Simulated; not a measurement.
Program: an electronic-structure code. Geometries: PBE0-D4/def2-TZVP. ΔE: electronic, gas phase. CCSD(T)/CBS adds triple-zeta CCSD(T) − MP2 to the extrapolated MP2 energy (def2 sets, frozen cores). This one scheme is used for every species. Functionals use def2-TZVPP. HSE06 is defined as in plane-wave codes. Elements past krypton have def2 core potentials. For Nb outer-core shells are correlated without core-valence functions, which leaves a few kJ/mol of doubt a bond. Each species was taken in one conformer, which may not be the lowest.

`[CH3][Nb]([F])(=[S])[Cl]` + NH₃ → `[NH2][Nb]([F])(=[S])[Cl]` + CH₄  (ligand exchange at the Nb–C bond)

(1) Is it downhill or uphill in electronic energy at CCSD(T)/CBS, and by how much? (An estimate is asked.)

(2) What do these levels give: PBE0-D4, r2SCAN0-D4, HSE06-D4, B2PLYP, PBE, r2SCANh, RPA@PBE/def2-TZVPP, CCSD(T)/def2-SVP, MP2/def2-TZVPP, SCS-MP2/def2-QZVPP, MP2/CBS(def2), CCSD/CBS(def2)? (Best estimate.)

(3) What do rigid-rotor, harmonic-oscillator terms from PBE0-D4/def2-TZVP frequencies (298.15 K, 1 bar) make of the CCSD(T)/CBS value? (Best estimate.)

Largest T1 diagnostic among the species: 0.023, so the coupled-cluster value is less sure than usual.

## Answers

(1) Computed: Downhill: ΔE = -26.2 kcal/mol.

(2) The calculation gave: PBE0-D4 -26.6, r2SCAN0-D4 -27.0, HSE06-D4 -26.5, B2PLYP -28.0, PBE -27.0, r2SCANh -27.3, RPA@PBE/def2-TZVPP -26.2, CCSD(T)/def2-SVP -30.8, MP2/def2-TZVPP -27.5, SCS-MP2/def2-QZVPP -27.2, MP2/CBS(def2) -27.1, CCSD/CBS(def2) -25.7 kcal/mol.

(3) Computed: ΔZPE = +0.6 kcal/mol, ΔH = -26.0 kcal/mol, ΔS = -18 J/(mol·K), ΔG = -24.7 kcal/mol.

Leaving LDA and LC-ωPBE aside and taking each functional with its dispersion term where it has one, the values, not all of them listed here, spread over 1.8 kcal/mol, from BLYP-D4 to HSE06-D4. At CCSD(T), def2-SVP lies −4.6 kcal/mol from the extrapolated value and def2-TZVPP −0.3 kcal/mol.

Wall-clock times of runs on species here (4 to 8 atoms): BLYP-D4/def2-TZVPP single point (4 runs), 0.25 to 2.8 s each; r2SCAN0-D4/def2-TZVPP single point (4 runs), 0.5 to 7.5 s each; PBE0-D4/def2-TZVP relaxation (4 runs), 0.85 to 27 s each; CCSD(T)/def2-TZVPP single point (4 runs), 0.55 s to 4.5 min each. They ran on 2 to 4 threads of various AMD EPYC and Arm Neoverse processors (where recorded). Some hosts were shared, and the program was a development build.
